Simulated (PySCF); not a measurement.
Computed with PBE-D3(BJ)/def2-TZVP // PBE0-D4/def2-SVP run with PySCF. All species are isolated molecules in the gas phase. One relaxed conformer stands for a flexible species; it need not be the lowest. 

Reference species (SMILES): `O(C)C(OC)(OC)OC` (neutral, multiplicity 1).

* **HOMO**: -6.32 eV
* **HOMO–LUMO gap**: 6.95 eV

Changed species: `O(C)C(OC)(OC)[SiH3]` (1 of 4 OCH3 replaced by SiH3; the reference has 0 of 4 OCH3 replaced by SiH3).

### Question
Give the shifts of the HOMO and HOMO–LUMO gap.

### Answer
the HOMO rises by 0.43 eV, to -5.89 eV; the HOMO–LUMO gap drops by 1.05 eV, to 5.90 eV.
